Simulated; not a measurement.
Rf XI, 94 electrons, occupied as [Rn] 5f8. All-electron calculation, Dirac Kohn-Sham, LB94 model potential, spin-unpolarised, spherical densities, finite nucleus; open shells fill j = l - 1/2 first; Fermi nuclear charge, rms radius 5.95 fm (estimated from 0.836 A^(1/3) + 0.57 fm). Program: a radial shooting solver on a logarithmic mesh with Libxc functionals.

Spin-orbit splittings of the eigenvalues, e(l+1/2) - e(l-1/2), with zeta = 2 splitting/(2l+1) and mean radii in bohr:

shell  occ.  splitting (eV)  zeta (eV)  <r> j=l-1/2  <r> j=l+1/2
2p        6            7242       4828      0.03652      0.04855
3p        6            1720       1146       0.1128       0.1342
3d       10           319.5      127.8       0.1149       0.1209
4p        6           473.3      315.6       0.2572       0.2974
4d       10           82.04      32.81       0.2899       0.3011
4f       14           23.45      6.701       0.2817       0.2869
5p        6           130.8      87.17       0.5338       0.6149
5d       10           19.57      7.826       0.6582       0.6831
5f        8           3.880      1.109       0.8102       0.8251
6p        6           30.70      20.46        1.118        1.281
6d        0           3.998      1.599        1.477        1.522

The run behind this took 0.25 s of wall time on one thread (processor not recorded).
